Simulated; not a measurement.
A set of 12 reactions (redistribution), with CCSD(T)/CBS values in kJ/mol:

```json
{"reaction": "`C[N](C)[Al]([OH])[OH]` + `O[SiH2][AlH][F]` → `O[SiH2][Al]([OH])[OH]` + `C[N](C)[AlH][F]`", "ΔE": "-21.1"}
{"reaction": "`N[SiH](F)P` + `CO[SiH2][SeH]` → `CO[SiH2]P` + `N[SiH](F)[SeH]`", "ΔE": "2.6"}
{"reaction": "`CBCN` + `BCN=C` → `C=NBC` + `BCCN`", "ΔE": "-126.8"}
{"reaction": "`[NH2][Y]([Cl])[Cl]` + `F[CH2][Zn][F]` → `[F][Y]([Cl])[Cl]` + `N[CH2][Zn][F]`", "ΔE": "-140.4"}
{"reaction": "`COB(C)O[SiH3]` + `C=C[Si](N)(N)F` → `CB(N)O[SiH3]` + `C=C[Si](N)(F)OC`", "ΔE": "-17.9"}
{"reaction": "`[SiH]N([SiH3])[SiH3]` + `[MgH][O][SiH3]` → `[SiH]O[SiH3]` + `[MgH][N]([SiH3])[SiH3]`", "ΔE": "35.5"}
{"reaction": "`O[SiH](O)[SiH2]Cl` + `[GeH][Br]` → `O[SiH](O)[SiH3]` + `[Cl][Ge][Br]`", "ΔE": "-49.4"}
{"reaction": "`N[SiH](F)P` + `N[SiH](F)C[SiH3]` → `N[Si@H](F)C[Si@@H](N)F` + `[SiH3]P`", "ΔE": "-15.7"}
{"reaction": "`[SiH3]CC[AsH2]` + `[OH][In]([Cl])[Cl]` → `[SiH3][In]([Cl])[Cl]` + `OCC[AsH2]`", "ΔE": "52.2"}
{"reaction": "`F[SiH](Cl)I` + `[CH3][GeH]([SiH3])[SH]` → `F[SiH](S)I` + `[CH3][GeH]([SiH3])[Cl]`", "ΔE": "6.9"}
{"reaction": "`N[SiH]` + `[SiH3][O][Ga]([Cl])[Cl]` → `[SiH]Cl` + `[NH2][Ga]([Cl])[O][SiH3]`", "ΔE": "53.4"}
{"reaction": "`N[SiH](F)CCl` + `ClC1=C[SiH2]1` → `N[SiH](F)Cl` + `ClCC1=C[SiH2]1`", "ΔE": "-138.4"}
```

Calculated with an electronic-structure code (gas phase, PBE0-D4/def2-TZVP geometries, no zero-point term in ΔE). CBS: MP2 limit from def2 TZ/QZ plus the TZ coupled-cluster correction, frozen cores. This one scheme is used for every species. Functionals use def2-TZVPP. def2 core potentials past Kr. For As, Br, Ga, Ge, I, In, Mg, Se, Y outer-core shells are correlated without core-valence functions, which leaves a few kJ/mol of doubt a bond. Scalar relativity is left out up to krypton. One conformer a species, not always the lowest.

Give the mean, mean absolute and largest difference (level minus CCSD(T)/CBS, kJ/mol) for: PBE-D4, r2SCAN-D4, PBE0-D4, ωB97X-V, B2PLYP, PBE, r2SCAN, PBE0, HF/def2-TZVPP, MP2/def2-TZVPP, MP2/def2-QZVPP, SCS-MP2/def2-QZVPP, HF/CBS(def2), CCSD/CBS(def2). (Estimate.)

Computed: 
```json
{"level": "PBE-D4", "mean": "-1.6", "mean absolute": "5.5", "largest": "-16.0"}
{"level": "r2SCAN-D4", "mean": "-0.8", "mean absolute": "4.0", "largest": "-8.7"}
{"level": "PBE0-D4", "mean": "-1.3", "mean absolute": "3.8", "largest": "-18.0"}
{"level": "ωB97X-V", "mean": "0.0", "mean absolute": "2.7", "largest": "-9.0"}
{"level": "B2PLYP", "mean": "-0.4", "mean absolute": "3.1", "largest": "6.2"}
{"level": "PBE", "mean": "-1.6", "mean absolute": "6.1", "largest": "-17.8"}
{"level": "r2SCAN", "mean": "-0.9", "mean absolute": "4.0", "largest": "-9.3"}
{"level": "PBE0", "mean": "-1.3", "mean absolute": "4.2", "largest": "-19.5"}
{"level": "HF/def2-TZVPP", "mean": "0.7", "mean absolute": "7.9", "largest": "-13.3"}
{"level": "MP2/def2-TZVPP", "mean": "0.4", "mean absolute": "2.0", "largest": "5.5"}
{"level": "MP2/def2-QZVPP", "mean": "0.0", "mean absolute": "2.5", "largest": "7.1"}
{"level": "SCS-MP2/def2-QZVPP", "mean": "0.6", "mean absolute": "1.5", "largest": "5.2"}
{"level": "HF/CBS(def2)", "mean": "0.6", "mean absolute": "7.5", "largest": "-12.9"}
{"level": "CCSD/CBS(def2)", "mean": "0.0", "mean absolute": "1.4", "largest": "3.8"}
```

The largest T1 diagnostic in the set is 0.016, for `F[CH2][Zn][F]` (customary mark 0.02).

CCSD(T)/CBS is a level of theory with its own doubt, and the functionals carry their triple-zeta basis error, so these figures describe this set and don't rank the functionals.

Wall times of runs on species here (3 to 15 atoms): PBE-D4/def2-TZVPP single point (47 runs), 1 to 33 s each on 2 to 4 threads, plus one NVIDIA H100 GPU for 4 of the runs; r2SCAN-D4/def2-TZVPP single point (47 runs), 1.6 to 55 s each on 2 to 4 threads, plus one NVIDIA H100 GPU for 4 of the runs; wB97X-V/def2-TZVPP single point (47 runs), 2.4 to 22 s each on 2 to 4 threads, plus one NVIDIA H100 GPU for 4 of the runs; CCSD(T)/def2-QZVPP single point (5 runs), 16 to 33 s each on 2 threads, plus one NVIDIA H100 GPU for 3 of the runs; PBE0-D4/def2-TZVP relaxation (47 runs), 5.5 s to 2.7 min each on 2 to 4 threads, plus one NVIDIA H100 GPU for 8 of the runs; PBE0-D4/def2-TZVP vibrational analysis (35 runs), 11 s to 3.6 min each on 2 to 4 threads, plus one NVIDIA H100 GPU for 3 of the runs. They ran on various AMD EPYC, Arm Neoverse and Intel Xeon processors (where recorded). Some hosts and some GPUs were shared, and the program was a development build.
